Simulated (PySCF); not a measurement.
NMR data simulated for an unnamed compound:

¹H NMR (400 MHz, computed): δ 7.22 (m, 1H), 4.25 (s, 3H), 3.85 (t, 3H), 1.71 (q, 2H).

¹³C{¹H} NMR (computed): δ 164.4 (CH), 115.3 (C), 14.7 (CH2).

Calculated, not measured (PySCF 2.14): shieldings: GIAO PBE0/pcSseg-1, coordinates at the GFN2-xTB level. Rapidly exchanging positions averaged, relativity neglected, single conformer, no solvent.

Chemical shifts δ = σref − σ; TMS for ¹H (31.72 ppm) and ¹³C (186.93 ppm), all at this level.

Problem. Which of these does the molecule contain: a vinyl group CH=CH2, a tert-butyl group, a heteroaromatic ring, a non-aromatic C=C double bond, a Si–H bond?

Solution. 
- A vinyl group CH=CH2: no.
- A tert-butyl group: no.
- A heteroaromatic ring: no.
- A non-aromatic C=C double bond: yes.
- A Si–H bond: yes (δH 4.25 (s)).

The data belong to SMILES [SiH3]/C(=C\F)C[SiH3], C3H9FSi2; they needn't prove each group on their own.

Carbon signals by region: 1 in the far downfield region (above 160 ppm), 1 in the sp2 and nitrile region (100–160 ppm), 1 below 50 ppm. Above 160 ppm: 164.4, alkene CH.

Splittings by ¹⁹F in the carbon and heteronuclear signals aren't shown, as no couplings were computed. Shifts are as computed. Against solution values, carbons near 30 ppm lie about +3 ppm off and those near 130 ppm about +5 ppm. Of 1211 compounds with measured shifts, 218 miss one by over three times the rms of a fit or turn the order of signals round; such compounds aren't used in these exercises. No couplings were computed; multiplicities are counted from neighbouring protons, with m where these are inequivalent, close in shift, in a saturated or five-membered ring or joined by F or P, and br s for small geminal =CH2 splittings.

Time and hardware: the PBE0/pcSseg-1 NMR shielding run behind this (15 atoms in its input) took 28 s of wall time on one thread of Arm Neoverse V1, with a peak memory of 0.74 GiB. The host was shared, so the time is rough.
